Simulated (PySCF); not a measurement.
Match the calculated data to a structure.

All candidates are C6H12O.

| technique | computed result |
| --- | --- |
| UV, first state | lowest singlet excitation: 6.73 eV (184 nm, f = 0.049) [TDDFT wB97X-D/def2-SVPD] |
| Rotational structure | rotational constants A, B, C: 3.744, 1.832, 1.382 GHz [PBE0-D3(BJ)/def2-SVP] |
| UV, strongest line | among the 6 lowest singlet transitions: S2 at 6.92 eV (179 nm, f = 0.214) [TDDFT wB97X-D/def2-SVPD] |
| Polarisability | 79.0 au [wB97X-D/def2-SVPD] |
| Dipole | 1.12 D [wB97X-D/def2-SVPD] |

Electronic properties: PySCF, gas phase, density fitting. Levels stand in brackets. One conformer (not necessarily the lowest) at the PBE0-D3(BJ)/def2-SVP geometry, without solvent, vibrations or thermal averaging.

Task: Which candidate is it?
A. `CO/C=C\C(C)C`
B. `C=CO[C@H](C)CC`
C. `C/C=C(\C)COC`
D. `C1CCCOCC1`

Result: B. It is `C=CO[C@H](C)CC`. Numbering: `[CH2:1]=[CH:2][O:3][C@H:4]([CH3:5])[CH2:6][CH3:7]`. Its formula, C6H12O, gives 1 degree of unsaturation: 0 rings and 1 π bond in the structure found. The optimised geometry has point group C1 and is an asymmetric top.

The others, at the same levels:
- `C1CCCOCC1` fails: its computed lowest singlet excitation is 7.38 eV (168 nm, f = 0.018) (against 6.73 eV), static isotropic polarisability is 74.1 au (against 79.0 au) and rotational constant A is 3.350 GHz (against 3.744 GHz).
- `CO/C=C\C(C)C` fails: its computed lowest singlet excitation is 6.31 eV (196 nm, f = 0.041) (against 6.73 eV), static isotropic polarisability is 82.9 au (against 79.0 au) and rotational constant A is 5.434 GHz (against 3.744 GHz).
- `C/C=C(\C)COC` fails: its computed lowest singlet excitation is 6.94 eV (179 nm, f = 0.017) (against 6.73 eV), rotational constant A is 4.531 GHz (against 3.744 GHz) and dipole moment is 1.39 D (against 1.12 D).

Each candidate is one conformer, not necessarily the lowest. The conformers computed, where there is a choice (atom-mapped SMILES and torsion angles):
- `[CH2:1]=[CH:2][O:3][C@H:4]([CH3:5])[CH2:6][CH3:7]`: C1–C2–O3–C4 0°, C2–O3–C4–C5 -156°, O3–C4–C6–C7 -173°
- `[CH3:1][O:2]/[CH:3]=[CH:4]\[CH:5]([CH3:6])[CH3:7]`: C1–O2–C3–C4 -171°, C3–C4–C5–C6 119°
- `[CH3:1]/[CH:2]=[C:3](\[CH3:4])[CH2:5][O:6][CH3:7]`: C2–C3–C5–O6 -127°, C3–C5–O6–C7 69°

Wall times with 19 atoms in the input: PBE0-D3(BJ)/def2-SVP geometry optimisation (4 runs), 28 s to 1.7 min each; TDDFT wB97X-D/def2-SVPD (4 runs), 62 s to 2.8 min each. They ran on one thread (processor not recorded). The times give a sense of scale, and aren't a controlled comparison.
